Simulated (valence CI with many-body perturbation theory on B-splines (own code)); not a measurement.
**E1 line list for Cf⁸⁴⁺**

Level of theory: relativistic CI+MBPT: four valence electrons over a frozen Dirac-Fock core [Ne], a basis of 11 s, 11 p, 9 d, 7 f, 5 g, 2 h, 1 i functions for each j, with the one-electron correlation potential Σ1, the two-electron term Σ2, the three-electron term Σ3, Breit, model QED; selected CI, second order for the rest (own B-spline code, finite nucleus).

No measured spectrum was set against this ion. As an estimate, large intervals hold to a few tenths of a per cent, small ones and those within an open d or f shell to about a per cent.

Lines 1 to 50 of 280 in falling wavelength, among levels below 31834 × 10³ cm⁻¹, chosen from the strongest by gf and those to the six lowest levels. Wavelengths and rates use the calculated energies. Electric multipoles are in the length gauge, E1 and E2 with the static RPA response of the core. Weak lines are less certain than strong ones. Lines between different terms over intervals too small for the method are left out, as are lines whose strength nearly cancels. The highest levels of a list are the least certain.

Levels are named by their leading jj configuration (3d3/2^4 stands for four electrons in 3d with j = 3/2), which in mixed levels can hold well under half, so a name can repeat and another be missing. Letters in brackets count levels of one name in rising energy.

| λ vac (nm) | Upper | Lower | A (s⁻¹) | S (a.u.) with core polarisation | S without |
| --- | --- | --- | --- | --- | --- |
| 6.221 | (3p1/2^2 3p3/2 3d3/2) J=3 | (3s^2 3d3/2^2) J=2 | 9.26e+09 | 7.70e-03 | 7.80e-03 |
| 5.703 | (3s 3p1/2^2 3d3/2) J=2 | (3s^2 3p1/2 3d3/2) J=1 | 1.37e+10 | 6.28e-03 | 6.36e-03 |
| 5.414 | (3s 3p1/2 3p3/2 3d3/2) J=4 | (3s^2 3p3/2 3d3/2) J=3 | 2.25e+10 | 1.58e-02 | 1.60e-02 |
| 5.340 | (3s 3p1/2 3d3/2^2) J=3 | (3s 3p1/2 3p3/2 3d3/2) J=2 [d] | 1.46e+10 | 7.67e-03 | 7.77e-03 |
| 5.007 | (3s 3p1/2 3p3/2 3d5/2) J=4 [b] | (3s^2 3p3/2 3d5/2) J=3 | 1.40e+10 | 7.81e-03 | 7.91e-03 |
| 4.860 | (3s 3p1/2 3d3/2^2) J=2 [c] | (3s^2 3d3/2^2) J=2 | 2.26e+10 | 6.40e-03 | 6.48e-03 |
| 4.825 | (3s 3p1/2 3p3/2 3d3/2) J=1 [c] | (3s^2 3p3/2 3d3/2) J=1 | 2.92e+10 | 4.86e-03 | 4.92e-03 |
| 4.797 | (3s 3p1/2 3p3/2 3d5/2) J=5 | (3s^2 3p3/2 3d5/2) J=4 | 4.50e+10 | 2.70e-02 | 2.73e-02 |
| 4.778 | (3s 3p1/2 3p3/2 3d3/2) J=3 [a] | (3s 3p1/2 3p3/2^2) J=2 [b] | 1.29e+10 | 4.85e-03 | 4.91e-03 |
| 4.757 | (3s 3p1/2 3p3/2^2) J=3 | (3s^2 3p3/2^2) J=2 | 3.55e+10 | 1.32e-02 | 1.34e-02 |
| 4.736 | (3s 3p1/2^2 3p3/2) J=2 | (3s^2 3p1/2 3p3/2) J=2 | 2.80e+10 | 7.34e-03 | 7.44e-03 |
| 4.688 | (3s 3p1/2 3p3/2 3d5/2) J=4 [c] | (3s^2 3p3/2 3d5/2) J=3 | 3.25e+10 | 1.49e-02 | 1.50e-02 |
| 4.620 | (3s 3p1/2 3p3/2 3d5/2) J=3 [b] | (3s^2 3p3/2 3d5/2) J=2 | 4.42e+10 | 1.51e-02 | 1.52e-02 |
| 4.608 | (3s 3p1/2 3p3/2 3d5/2) J=2 [c] | (3s^2 3p3/2 3d5/2) J=1 | 2.76e+10 | 6.65e-03 | 6.73e-03 |
| 4.589 | (3s 3p1/2 3d3/2^2) J=3 | (3s 3p1/2 3p3/2 3d3/2) J=3 [c] | 2.30e+10 | 7.69e-03 | 7.79e-03 |
| 4.585 | (3s 3p1/2 3p3/2 3d5/2) J=1 [c] | (3s^2 3p3/2 3d5/2) J=1 | 4.54e+10 | 6.47e-03 | 6.56e-03 |
| 4.578 | (3s 3p1/2^2 3d5/2) J=3 | (3s^2 3p1/2 3d5/2) J=3 | 3.89e+10 | 1.29e-02 | 1.30e-02 |
| 4.567 | (3s 3p1/2 3p3/2 3d3/2) J=3 [c] | (3s^2 3p3/2 3d3/2) J=3 | 4.90e+10 | 1.61e-02 | 1.63e-02 |
| 4.528 | (3s 3p1/2^2 3p3/2) J=2 | (3s^2 3p1/2 3p3/2) J=1 | 3.75e+10 | 8.58e-03 | 8.69e-03 |
| 4.518 | (3s 3p1/2^2 3d5/2) J=3 | (3s^2 3p1/2 3d5/2) J=2 | 6.10e+10 | 1.94e-02 | 1.97e-02 |
| 4.514 | (3p1/2^2 3p3/2 3d3/2) J=1 | (3s 3p1/2 3p3/2 3d3/2) J=1 [c] | 4.94e+10 | 6.73e-03 | 6.82e-03 |
| 4.443 | (3p1/2^2 3p3/2^2) J=2 | (3s 3p1/2 3p3/2^2) J=1 [a] | 3.06e+10 | 6.62e-03 | 6.70e-03 |
| 4.428 | (3s 3p1/2 3p3/2 3d5/2) J=2 [b] | (3s^2 3p3/2 3d5/2) J=2 | 4.02e+10 | 8.61e-03 | 8.72e-03 |
| 4.414 | (3s 3p1/2^2 3d3/2) J=1 | (3s^2 3p1/2 3d3/2) J=2 | 7.64e+10 | 9.73e-03 | 9.85e-03 |
| 4.399 | (3s 3p1/2 3d3/2^2) J=2 [b] | (3s 3p1/2 3p3/2 3d3/2) J=3 [b] | 3.17e+10 | 6.65e-03 | 6.73e-03 |
| 4.371 | (3p1/2^2 3p3/2^2) J=2 | (3s 3p1/2 3p3/2^2) J=2 [b] | 3.77e+10 | 7.78e-03 | 7.87e-03 |
| 4.342 | (3s 3p1/2 3p3/2 3d5/2) J=2 [c] | (3s^2 3p3/2 3d5/2) J=3 | 3.98e+10 | 8.03e-03 | 8.13e-03 |
| 4.331 | (3s 3p1/2 3p3/2 3d5/2) J=2 [d] | (3s^2 3p3/2 3d5/2) J=1 | 3.46e+10 | 6.94e-03 | 7.02e-03 |
| 4.320 | (3s 3p1/2 3p3/2 3d5/2) J=3 [d] | (3s^2 3p3/2 3d5/2) J=3 | 4.69e+10 | 1.31e-02 | 1.32e-02 |
| 4.316 | (3p1/2^2 3p3/2 3d3/2) J=3 | (3s 3p1/2 3p3/2 3d3/2) J=2 [c] | 2.30e+10 | 6.40e-03 | 6.47e-03 |
| 4.283 | (3s 3p1/2 3p3/2^2) J=2 [b] | (3s^2 3p3/2^2) J=2 | 5.59e+10 | 1.08e-02 | 1.10e-02 |
| 4.278 | (3s 3p1/2^2 3d3/2) J=1 | (3s 3p1/2^2 3p3/2) J=1 | 3.14e+10 | 3.64e-03 | 3.68e-03 |
| 4.271 | (3s 3p1/2 3p3/2 3d5/2) J=4 [b] | (3s^2 3p3/2 3d5/2) J=4 | 2.34e+10 | 8.10e-03 | 8.20e-03 |
| 4.249 | (3s 3p1/2^2 3d5/2) J=2 | (3s^2 3p1/2 3d5/2) J=3 | 8.73e+10 | 1.65e-02 | 1.67e-02 |
| 4.243 | (3s 3p1/2^2 3d3/2) J=2 | (3s^2 3p1/2 3d3/2) J=2 | 6.50e+10 | 1.23e-02 | 1.24e-02 |
| 4.224 | (3s 3p1/2^2 3p3/2) J=1 | (3s^2 3p1/2 3p3/2) J=2 | 8.39e+10 | 9.36e-03 | 9.47e-03 |
| 4.217 | (3p1/2^2 3p3/2 3d3/2) J=3 | (3s 3p1/2 3p3/2 3d3/2) J=3 [c] | 4.70e+10 | 1.22e-02 | 1.23e-02 |
| 4.216 | (3s 3p1/2 3p3/2^2) J=1 [a] | (3s^2 3p3/2^2) J=2 | 4.70e+10 | 5.21e-03 | 5.27e-03 |
| 4.200 | (3s 3p1/2 3d3/2^2) J=3 | (3s 3p1/2 3p3/2 3d3/2) J=2 [b] | 1.92e+10 | 4.91e-03 | 4.97e-03 |
| 4.197 | (3s 3p1/2^2 3d5/2) J=2 | (3s^2 3p1/2 3d5/2) J=2 | 2.25e+10 | 4.11e-03 | 4.16e-03 |
| 4.191 | (3s 3p1/2 3d3/2^2) J=1 [a] | (3s 3p1/2 3p3/2 3d3/2) J=2 [d] | 3.84e+10 | 4.18e-03 | 4.23e-03 |
| 4.188 | (3s 3p1/2 3d3/2^2) J=2 [b] | (3s 3p1/2 3p3/2 3d3/2) J=2 [b] | 6.02e+10 | 1.09e-02 | 1.11e-02 |
| 4.181 | (3s 3p1/2 3p3/2 3d3/2) J=1 [d] | (3s^2 3p3/2 3d3/2) J=2 | 4.03e+10 | 4.36e-03 | 4.41e-03 |
| 4.173 | (3p1/2^2 3p3/2 3d3/2) J=1 | (3p1/2^2 3p3/2^2) J=0 | 4.06e+10 | 4.36e-03 | 4.41e-03 |
| 4.117 | (3s 3p1/2^2 3d3/2) J=2 | (3s 3p1/2^2 3p3/2) J=1 | 2.29e+10 | 3.94e-03 | 3.99e-03 |
| 4.113 | (3p1/2^2 3p3/2 3d3/2) J=1 | (3s 3p1/2 3p3/2 3d3/2) J=2 [b] | 4.12e+10 | 4.24e-03 | 4.29e-03 |
| 4.106 | (3p1/2^2 3p3/2^2) J=0 | (3s 3p1/2 3p3/2^2) J=1 [a] | 1.70e+11 | 5.82e-03 | 5.89e-03 |
| 4.102 | (3s 3p1/2 3p3/2 3d3/2) J=2 [b] | (3s 3p1/2 3p3/2^2) J=2 [b] | 5.21e+10 | 8.88e-03 | 8.99e-03 |
| 4.099 | (3s^2 3p1/2 3d3/2) J=2 | (3s^2 3p1/2 3p3/2) J=2 | 2.43e+10 | 4.13e-03 | 4.18e-03 |
| 4.095 | (3s 3p1/2 3p3/2 3d5/2) J=2 [d] | (3s^2 3p3/2 3d5/2) J=3 | 2.90e+10 | 4.92e-03 | 4.98e-03 |

The run behind this took 3.1 min of wall time on one thread of Intel Xeon 6975P-C (Granite Rapids). The host was shared with other jobs, which can slow a run.
